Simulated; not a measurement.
Initial-state core-level shifts of the uranium ion U2+ when its valence configuration changes from [Rn] 5f4. Method: scalar-relativistic Kohn-Sham, PBE, spin-polarised, spherical densities, point nucleus; open shells are filled with parallel spins first (spin-orbit coupling, left out, can overturn this in heavy ions); computed with a radial shooting solver on a logarithmic mesh with Libxc functionals. Shifts are changes of the shell-averaged eigenvalues in eV (positive: less bound).

valence	3p	3d	4d	4f
5f3.5 7s0.5	-3.010	-3.005	-2.987	-3.000
5f3 6d1	-4.675	-4.657	-4.626	-4.658
5f3 7s1	-6.273	-6.262	-6.216	-6.245
5f3.5 7p0.5	-3.654	-3.649	-3.632	-3.645
5f3 7p1	-7.567	-7.557	-7.513	-7.541
5f2 7p2	-16.022	-16.001	-15.866	-15.931
5f2 7s1 7p1	-14.744	-14.722	-14.587	-14.652
5f2.5 7s1 7p0.5	-10.410	-10.394	-10.310	-10.356
5f2 6d2	-9.869	-9.829	-9.740	-9.811

Cost: 10 timed runs behind this needed 0.53 to 0.86 s of wall time each (median 0.57 s), on one thread of Intel Xeon Platinum 8259CL. The hosts were shared with other jobs.
